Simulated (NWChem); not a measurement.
Species: AlH4SF; SMILES of its parts S.[F][AlH2]

```xyz
7

Al    -0.6578    -0.9221     0.0000
H     -1.4094    -0.8805     1.4003
H     -1.4094    -0.8805    -1.4003
F      0.8751    -1.5992     0.0000
S      0.0917     1.5708     0.0000
H      1.0136     1.5036     0.9831
H      1.0136     1.5036    -0.9831
```
Atoms are numbered in this order, from 1.

Coordinates come from a B3LYP/6-31G* (spherical d) optimisation.

Symmetry labels are those of Cs in the frame above (b1 and b2, or b-type labels, depend on it).

List the 4 lowest vertical singlet excitations from BHandHLYP/6-31G* (spherical d), full TDDFT (NWChem).


| state | energy (eV) | oscillator strength | symmetry | leading excitation (squared amplitude) |
|---|---|---|---|---|
| S1 | 6.93 | 0.001 | a" | HOMO−1 → LUMO (0.85) |
| S2 | 7.31 | 0.001 | a" | HOMO → LUMO+1 (0.85) |
| S3 | 7.66 | 0.020 | a' | HOMO → LUMO (0.98) |
| S4 | 8.00 | 0.070 | a' | HOMO−1 → LUMO+1 (0.84) |
